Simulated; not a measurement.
Ionisation ladder of argon, from Ar to Ar17+. Each ion is in the ground configuration listed by NIST, and IE = E(next ion) - E(this ion), with E = 0 for the bare nucleus. Calculated with a radial shooting solver on a logarithmic mesh with Libxc functionals: scalar-relativistic Kohn-Sham, exchange-only LDA, spin-polarised, spherical densities, point nucleus; open shells are filled with parallel spins first.

| species | configuration | E (hartree) | IE, Delta-SCF (eV) | -e(HOMO) (eV) | HOMO | <r> HOMO (bohr) | IE, NIST (eV) | kind | error (eV) |
|---|---|---|---|---|---|---|---|---|---|
| Ar | [Ar] | -526.38564 | 14.471 | 9.067 | 3p | 1.68 | 15.760 | exp. | -1.289 |
| Ar+ | [Ne] 3s2 3p5 | -525.85385 | 26.154 | 20.118 | 3p down | 1.57 | 27.630 | exp. | -1.476 |
| Ar2+ | [Ne] 3s2 3p4 | -524.89271 | 38.752 | 32.351 | 3p down | 1.49 | 40.74 | semi-emp. | -1.983 |
| Ar3+ | [Ne] 3s2 3p3 | -523.46859 | 57.915 | 50.363 | 3p up | 1.39 | 59.6 | semi-emp. | -1.665 |
| Ar4+ | [Ne] 3s2 3p2 | -521.34026 | 73.542 | 65.614 | 3p up | 1.33 | 74.8 | semi-emp. | -1.298 |
| Ar5+ | [Ne] 3s2 3p1 | -518.63763 | 89.710 | 81.577 | 3p up | 1.28 | 91.29 | exp. | -1.580 |
| Ar6+ | [Ne] 3s2 | -515.34086 | 122.37 | 114.52 | 3s | 1.19 | 124.4 | semi-emp. | -2.0 |
| Ar7+ | [Ne] 3s1 | -510.84386 | 143.12 | 134.87 | 3s up | 1.15 | 143.46 | semi-emp. | -0.3 |
| Ar8+ | [Ne] | -505.58422 | 420.45 | 392.60 | 2p | 0.370 | 422.6 | semi-emp. | -2.1 |
| Ar9+ | [He] 2s2 2p5 | -490.13289 | 477.33 | 448.69 | 2p down | 0.360 | 479.8 | semi-emp. | -2.4 |
| Ar10+ | [He] 2s2 2p4 | -472.59137 | 534.99 | 506.21 | 2p down | 0.350 | 540 | semi-emp. | -5.4 |
| Ar11+ | [He] 2s2 2p3 | -452.93097 | 618.73 | 586.29 | 2p up | 0.336 | 619.0 | semi-emp. | -0.3 |
| Ar12+ | [He] 2s2 2p2 | -430.19295 | 684.68 | 651.54 | 2p up | 0.328 | 685.5 | semi-emp. | -0.8 |
| Ar13+ | [He] 2s2 2p1 | -405.03151 | 751.16 | 718.02 | 2p up | 0.320 | 755.1 | semi-emp. | -4.0 |
| Ar14+ | [He] 2s2 | -377.42703 | 847.46 | 822.35 | 2s | 0.363 | 855.5 | semi-emp. | -8.0 |
| Ar15+ | [He] 2s1 | -346.28352 | 915.75 | 889.89 | 2s up | 0.357 | 918.38 | theory | -2.6 |
| Ar16+ | [He] | -312.63049 | 4101.5 | 3995.6 | 1s | 0.0849 | 4120.7 | theory | -19.1 |
| Ar17+ | 1s1 | -161.90222 | 4405.6 | 4295.9 | 1s up | 0.0831 | 4426.2 | theory | -20.6 |

Reference values: NIST Atomic Spectra Database (exp. = measured, semi-emp. = semi-empirical, theory = theoretical value adopted there). Errors are taken from the NIST values before rounding. The ionisation energy per charge of the ion left behind rises most, in proportion, at Ar16+ ([He]), from 57.234 to 241.27 eV. Against the entries that are not theoretical the mean signed error is -2.0 % and the largest -8.2 %. Open shells are spherical and high-spin; term and fine-structure splittings are not resolved.

Cost: 18 timed runs behind this took 0.02 to 0.11 s of wall time each (median 0.08 s), on one thread (processor not recorded).
